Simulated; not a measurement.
Species: C₄H₁₄N₂Sn, SMILES `C[CH2][Sn]([NH2])([NH2])[CH2]C` (charge 0, multiplicity 1).

**Question.** Give a relaxed geometry from r2SCAN-D4/def2-SVP.

**Answer.** This is not unique; one that fits is the end point of this relaxation, one of several conformers (outside a Z-matrix the atoms follow the SMILES, hydrogens last).
Z-matrix (Å, degrees):
```
Sn
N 1 2.0569
H 2 1.0209 1 112.97
H 2 1.0215 3 106.31 1 122.48
N 1 2.0691 2 109.06 3 82.27
H 5 1.0216 1 112.84 2 -81.09
H 5 1.0220 6 106.23 1 123.33
C 1 2.1611 2 106.23 3 -162.86
H 8 1.1032 1 107.00 2 -61.14
H 8 1.1035 9 106.60 1 116.21
C 8 1.5274 9 111.32 10 121.89
H 11 1.1019 8 111.26 9 61.61
H 11 1.1031 12 107.07 8 -122.39
H 11 1.1038 12 107.55 13 -114.76
C 1 2.1740 2 106.82 3 -42.78
H 15 1.1035 1 108.31 2 63.45
H 15 1.1036 16 106.61 1 114.58
C 15 1.5268 16 111.29 17 121.71
H 18 1.1032 15 111.75 16 -179.23
H 18 1.1033 19 106.99 15 122.56
H 18 1.1038 19 107.00 20 114.44
```
